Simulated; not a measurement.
Start from `CN[SiH2]F` and change one atom or group to get `CN[SiH](F)OC`.

PBE0-D4/def2-TZVP geometries, multiplicity 1. Each molecule was computed in one conformer, which needn't be the lowest.

```tsv
property	`CN[SiH2]F`
HOMO–LUMO gap (B3LYP/def2-TZVPP) / eV	7.54
HOMO energy (ωB97M-V/def2-TZVPP) / eV	-9.73
size of the dipole moment (ωB97M-V/def2-TZVPP) / D	2.11
HOMO energy (PBE0/def2-TZVPP) / eV	-7.36
HOMO energy (B3LYP/def2-TZVPP) / eV	-7.13
HOMO–LUMO gap (PBE0/def2-TZVPP) / eV	8.07
```

(1) Give the same properties after the change, and the shifts. (Best estimate.)

Answers

(1) The calculation gave: 
```tsv
property	`CN[SiH](F)OC`	shift
HOMO–LUMO gap (B3LYP/def2-TZVPP) / eV	7.51	-0.03
HOMO energy (ωB97M-V/def2-TZVPP) / eV	-9.50	0.23
size of the dipole moment (ωB97M-V/def2-TZVPP) / D	2.44	0.33
HOMO energy (PBE0/def2-TZVPP) / eV	-7.14	0.22
HOMO energy (B3LYP/def2-TZVPP) / eV	-6.91	0.22
HOMO–LUMO gap (PBE0/def2-TZVPP) / eV	8.06	-0.01
```

Dipoles are sizes alone; their direction can turn.

B3LYP here is the variant with VWN-RPA as its local correlation; programs differ in this.

Positive LUMOs are unbound, so they and the gaps depend on the basis.

Wall-clock times of runs on species here (10 to 14 atoms): PBE0-D4/def2-TZVPP single point (2 runs), 2.1 to 3.2 s each on 2 threads, plus one NVIDIA H100 GPU for one of the runs; PBE0-D4/def2-TZVP vibrational analysis, 3.2 min on 2 threads. The processor was AMD EPYC 7R13. The hosts and some GPUs were shared with other jobs. The program was a development build.
